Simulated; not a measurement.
One change: `Cl[B](Cl)[GeH3]` becomes `CB(Cl)Cl`.

PBE0-D4/def2-TZVP geometries, multiplicity 1.

Scalar relativity is left out up to krypton.

| property | `Cl[B](Cl)[GeH3]` |
| --- | --- |
| HOMO energy (PBE0/def2-TZVPP) / eV | -8.28 |
| LUMO energy (ωB97M-V/def2-TZVPP) / eV | -0.04 |
| HOMO–LUMO gap (PBE0/def2-TZVPP) / eV | 6.17 |
| HOMO energy (B3LYP/def2-TZVPP) / eV | -8.07 |
| size of the dipole moment (B3LYP/def2-TZVPP) / D | 0.27 |
| HOMO energy (PBE/def2-TZVPP) / eV | -7.06 |

(1) What does the change do to each property? (Estimate.)

Answers

(1) Computed: 
```json
{"property": "HOMO energy (PBE0/def2-TZVPP) / eV", "`CB(Cl)Cl`": "-8.94", "shift": "-0.66"}
{"property": "LUMO energy (ωB97M-V/def2-TZVPP) / eV", "`CB(Cl)Cl`": "0.90", "shift": "0.94"}
{"property": "HOMO–LUMO gap (PBE0/def2-TZVPP) / eV", "`CB(Cl)Cl`": "7.73", "shift": "1.56"}
{"property": "HOMO energy (B3LYP/def2-TZVPP) / eV", "`CB(Cl)Cl`": "-8.65", "shift": "-0.58"}
{"property": "size of the dipole moment (B3LYP/def2-TZVPP) / D", "`CB(Cl)Cl`": "1.39", "shift": "1.12"}
{"property": "HOMO energy (PBE/def2-TZVPP) / eV", "`CB(Cl)Cl`": "-7.51", "shift": "-0.45"}
```

With PBE0 the HOMO falls by 0.66 eV and the LUMO rises by 0.90 eV, so the gap widens by about 1.56 eV. PBE moves the HOMO by -0.45 eV and ωB97M-V by -0.82 eV. Dipoles are sizes alone; their direction can turn.

B3LYP here is the variant with VWN-RPA as its local correlation; programs differ in this.

Positive LUMOs are unbound, so they and the gaps depend on the basis.

Wall times of runs on species here (7 atoms): PBE0-D4/def2-TZVPP single point (2 runs), 1.6 to 2.8 s each; B97M-V/def2-TZVPP single point (2 runs), 5.5 to 7 s each; wB97M-V/def2-TZVPP single point (2 runs), 6.5 to 10 s each; PBE0-D4/def2-TZVP relaxation (2 runs), 20 to 51 s each; PBE0-D4/def2-TZVP vibrational analysis (2 runs), 52 to 93 s each. They ran on 2 to 4 threads of Arm Neoverse V1 (where recorded). Some hosts were shared, so the times are rough. The program was a development build.
